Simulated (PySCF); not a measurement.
Order these species by their calculated properties.

Each SMILES stands for a single optimised conformer of the isolated species, non-relativistic unless stated. Electronic properties by PySCF.

The conformers computed, where there is a choice (atom-mapped SMILES and torsion angles):
- `[CH2:1]=[CH:2][CH2:3][C@@H:4]([F:5])[CH2:6][N:7]=[CH2:8]`: C1–C2–C3–C4 121°, C2–C3–C4–F5 61°, C3–C4–C6–N7 -51°, C4–C6–N7–C8 -116°
- `[CH3:1][CH2:2][O:3][SiH:4]([NH2:5])[NH2:6]`: C1–C2–O3–Si4 157°, C2–O3–Si4–N5 65°, H–N5–Si4–O3 172°, H–N5–Si4–O3 -52°, H–N6–Si4–O3 -28°, H–N6–Si4–O3 -163°
- `[H]/[C:1]=[C:2](\[O:3][SiH3:4])[CH:5]1[CH2:6][CH2:7][CH2:8]1`: C1–C2–O3–Si4 14°, C1–C2–C5–C6 -97°
- `[CH2:1]=[C:2]([O:3][SiH2:4])[CH:5]1[CH2:6][CH2:7][CH2:8]1`: C1–C2–O3–Si4 -166°, C1–C2–C5–C6 3°
- `[CH3:1][C:2]#[C:3][SiH2:4][Si@H:5]([F:6])[PH:7]`: C3–Si4–Si5–F6 72°, H–P7–Si5–Si4 -67°
- `[CH3:1][C:2]([CH3:3])[CH2:4][SiH3:5]`: C1–C2–C4–Si5 92°
- `[CH3:1][CH2:2][Si:3]([CH3:4])[CH3:5]`: C1–C2–Si3–C4 -61°
- `[CH3:1][C:2]#[C:3][SiH:4][Si@@H:5]([F:6])[PH2:7]`: C3–Si4–Si5–F6 -169°, H–P7–Si5–Si4 155°, H–P7–Si5–Si4 63°

The conformers of `C=C1C[C@@H](N)C[C@H]1F` aren't listed.

Question: Rank by static isotropic polarisability, lowest first (PBE0/def2-SVPD at GFN2-xTB geometries).
A. `C=CC[C@@H](F)CN=C`
B. `C=C1C[C@@H](N)C[C@H]1F`
C. `CCO[SiH](N)N`
D. `[C@H]1(C#N)C(CO1)=O`

Answer: D (54.1 au), C (70.9 au), B (78.5 au), A (83.3 au).

Question: Rank by lowest singlet excitation, highest first (TDDFT PBE0/def2-SVPD at GFN2-xTB geometries).
A. `C=CC[C@@H](F)CN=C`
B. `N#C[C@@H]1OCC1=O`
C. `C=C1C[C@H](C[C@H]1F)N`
D. `C(O[SiH](N)N)C`

Answer: D (6.47 eV), C (5.77 eV), A (4.88 eV), B (4.38 eV).

Question: Rank by isotropic g value, lowest first (unrestricted B3LYP/pcH-1, mean-field spin–orbit at GFN2-xTB geometries).
A. `CC[Si](C)C` [radical]
B. `[H]/[C]=C(\O[SiH3])C1CCC1` [radical]
C. `C=C(O[SiH2])C1CCC1` [radical]
D. `CC#C[SiH][Si@@H](F)P` [radical]
E. `C([SiH3])[C](C)C` [radical]
F. `CC#C[SiH2][Si@H](F)[PH]` [radical]

Answer: B (2.00233), C (2.00265), E (2.00281), A (2.00336), D (2.00348), F (2.01132).

Question: Give the two extremes of that set as shifts from the free-electron value 2.002319.

Answer: `[H]/[C]=C(\O[SiH3])C1CCC1` [doublet state]: +10 ppm; `CC#C[SiH2][Si@H](F)[PH]` [doublet state]: +9000 ppm.

Question: Rank by smallest rotational constant, lowest first (GFN2-xTB).
A. `C[C](C)C[SiH3]` [radical]
B. `CC[Si](C)C` [radical]
C. `C=C(O[SiH2])C1CCC1` [radical]
D. `CC#C[SiH][Si@@H](F)P` [radical]
E. `N#C[C@@H]1OCC1=O`
F. `C1(/C(O[SiH3])=[C]/[H])CCC1` [radical]
G. `CCO[SiH](N)N`

Answer: D (0.535 GHz), F (0.794 GHz), C (0.897 GHz), G (1.312 GHz), E (1.778 GHz), A (1.958 GHz), B (2.175 GHz).

Question: By how much do the two ends of that ranking differ?

Answer: By 1.640 GHz, between `CC[Si](C)C` [doublet state] and `CC#C[SiH][Si@@H](F)P` [doublet state].

Time and hardware: 10 timed runs behind this (inputs of 10 to 19 atoms) took 21 s to 2.1 min of wall time each (median 47 s), on one thread of various Arm Neoverse and Intel Xeon processors. The hosts were shared with other jobs.
